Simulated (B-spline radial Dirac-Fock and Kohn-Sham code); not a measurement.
**How the binding energies of Es⁵¹⁺ add up**

System: einsteinium as Es⁵¹⁺ in the configuration 1s2 2s2 2p6 3s2 3p6 3d10 4s2 4p6 4d10 4f2; nuclear rms radius 5.8505 fm (A = 252).

Input of the calculation (task.json; shells as n, l, electrons):

```json
{"items": [{
  "Z": 99,
  "q": 51,
  "cfg": [[1, 0, 2], [2, 0, 2], [2, 1, 6], [3, 0, 2], [3, 1, 6], [3, 2, 10], [4, 0, 2], [4, 1, 6], [4, 2, 10], [4, 3, 2]],
  "A": 252,
  "rrms": 5.8505,
  "do": ["binding"]
}]}
```

Command: `python xray_run.py task.json out`

Model: Dirac-Fock energy differences between relaxed states, corrected for Breit and QED terms. Program: a B-spline atomic structure program. The model has no electron correlation. Energies are counted from the vacuum level.

All terms are in eV, carry their sign (relaxation lowers the binding energy) and add up to the binding energy; ⟨r⟩ is the mean radius of the orbital in the initial state.

```csv
subshell,−ε (Koopmans),relaxation,Breit,QED,binding energy,⟨r⟩ (bohr)
1s,141949.3,-80.45,-623.23,-333.81,140911.8,0.012
2s,29481.3,-36.16,-82.07,-58.09,29304.9,0.050
2p1/2,28562.2,-42.44,-135.12,-6.86,28377.8,0.040
2p3/2,23007.1,-34.92,-68.48,-8.13,22895.6,0.051
3s,9498.0,-11.93,-17.88,-13.83,9454.4,0.131
3p1/2,9082.6,-13.32,-29.11,-2.09,9038.0,0.122
3p3/2,7745.8,-10.58,-14.29,-2.35,7718.6,0.141
3d3/2,7111.7,-13.38,-12.78,0.84,7086.4,0.121
3d5/2,6854.3,-12.42,-8.76,0.23,6833.3,0.127
4s,4126.0,-2.22,-5.50,-4.28,4114.0,0.270
4p1/2,3933.5,-2.41,-8.73,-0.62,3921.8,0.266
4p3/2,3516.3,-1.82,-4.13,-0.74,3509.6,0.296
4d3/2,3217.0,-2.11,-3.55,0.23,3211.6,0.285
4d5/2,3137.5,-1.89,-2.35,0.05,3133.3,0.293
4f,2788.9,-2.38,-0.70,0.20,2786.0,0.269
```

For the deepest level, K (1s), the Breit terms make up -0.442 % of the binding energy, QED -0.237 % and orbital relaxation -0.057 %.

Spin-orbit splittings: 2p 5482.2 eV, 3p 1319.4 eV, 3d 253.0 eV, 4p 412.2 eV, 4d 78.24 eV.

Going to the tabulated ground configuration of the next ion removes an electron from N6,7 (4f), computed at 2786.0 eV. NIST lists 2760 ± 140 eV as the ionisation energy of this species (theoretical), -26.03 eV from the computed value, within the stated uncertainty.
